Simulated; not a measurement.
**Ligand exchange: NaBr + GaH2(OH) → NaOH + GaH2Br**

Species: NaBr, singlet; GaH2(OH), singlet; NaOH `[OH][Na]`, singlet; GaH2Br `[GaH2][Br]`, singlet. The partners trade Br for OH: Na–Br and Ga–OH bonds give way to Na–OH and Ga–Br.

Shapes, held fixed at every level: PBE0-D4/def2-TZVP. Programs: an electronic-structure code. The zero-point and thermal change to 298 K, harmonic and unscaled (PBE0-D4/def2-TZVP), is -3.3 kJ/mol.

Problem. Estimate ΔH(298 K) of this reaction.

Solution. The highest level, CCSD(T)/def2-TZVPP, gives ΔH(298 K) = +103.2 kJ/mol; the levels span +96.0 to +114.4. The column of differences is taken from that level and isn't an error. No measured value is set beside it here. Relativity is left out for Br, Ga unless named. Correlated rows may include outer-core shells of Br, Ga, Na, which these sets cover unevenly. Core time is wall time times threads, on shared x86 and Arm servers, and rough.

| level | kind | ΔH(298 K) (kJ/mol) | less CCSD(T)/def2-TZVPP | core time (sum over the molecules) |
| --- | --- | --- | --- | --- |
| PBE-D4/def2-TZVPP | GGA | +96.0 | -7.2 | 10 s |
| B3LYP-D4/def2-TZVPP | global hybrid | +99.2 | -4.0 | 13 s |
| PBE0-D4/def2-TZVPP | global hybrid | +101.4 | -1.8 | 11 s |
| r2SCAN0-D4/def2-TZVPP | global hybrid | +105.4 | +2.2 | 15 s |
| wB97M-V/def2-TZVPP | range-separated hybrid | +102.2 | -1.0 | 35 s |
| MP2/def2-TZVPP | perturbation theory | +99.8 | -3.4 | – |
| CCSD(T)/def2-SVP | coupled cluster or CI | +114.4 | +11.2 | 8.8 s |
| CCSD(T)/def2-TZVPP | coupled cluster or CI | +103.2 | 0.0 | 56 s |

Time and hardware: 32 timed runs behind this (inputs of 2 to 5 atoms) took 0.31 to 75 s of wall time each (median 1.9 s), on 2 threads of AMD EPYC 7R13 (where recorded). Among them: PBE-D4/def2-TZVPP single point (4 runs), 0.56 to 2.4 s each; PBE0-D4/def2-TZVP vibrational analysis (4 runs), 5.5 to 75 s each. The times give a sense of scale, and aren't a controlled comparison. Some hosts were shared, and the program was a development build.
